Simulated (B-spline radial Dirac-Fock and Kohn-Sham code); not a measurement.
## Satellites and hypersatellites of the K lines of Am⁶⁺

System: americium as Am⁶⁺, [Rn] 5f3.

Input file task.json (cfg lists n, l and occupation; rrms is the nuclear radius in fm):

```json
{"items": [{
  "Z": 95,
  "q": 6,
  "cfg": [[1, 0, 2], [2, 0, 2], [2, 1, 6], [3, 0, 2], [3, 1, 6], [3, 2, 10], [4, 0, 2], [4, 1, 6], [4, 2, 10], [4, 3, 14], [5, 0, 2], [5, 1, 6], [5, 2, 10], [5, 3, 3], [6, 0, 2], [6, 1, 6]],
  "A": 243,
  "rrms": 5.9048,
  "do": ["binding", "quiet", "double"]
}]}
```

Launch: `python xray_run.py task.json out`

Calculated with an atomic code on a B-spline grid, using Dirac-Fock energy differences between relaxed states, corrected for Breit and QED terms. Each two-hole energy is an average over J within one jj subconfiguration, not an observable level; in light atoms, where LS coupling holds, the j-resolved values are not observed lines, and for a K spectator the Kα1 hypersatellite is nearly forbidden. No correlation.

Lines without a spectator: Kα2 (K-L2) 102017.9 eV, Kα1 (K-L3) 106458.2 eV, Kβ3 (K-M2) 119217.3 eV, Kβ1 (K-M3) 120257.7 eV. Shifts in eV with one spectator hole (a dash: not computed, or left out as unreliable):

| spectator hole | Kα2 | Kα1 | Kβ3 | Kβ1 |
| --- | --- | --- | --- | --- |
| K (1s) | +1485.8 | +1687.2 | +1951.5 | +2000.2 |
| L2 (2p1/2) | +213.8 | +315.2 | – | +533.9 |
| L3 (2p3/2) | +113.9 | +142.7 | +319.2 | – |
| M2 (3p1/2) | – | +54.9 | +91.1 | +109.7 |
| M3 (3p3/2) | +19.59 | – | +61.0 | +65.0 |
| M4 (3d3/2) | +5.33 | +3.23 | – | – |
| M5 (3d5/2) | -1.17 | +4.87 | – | – |
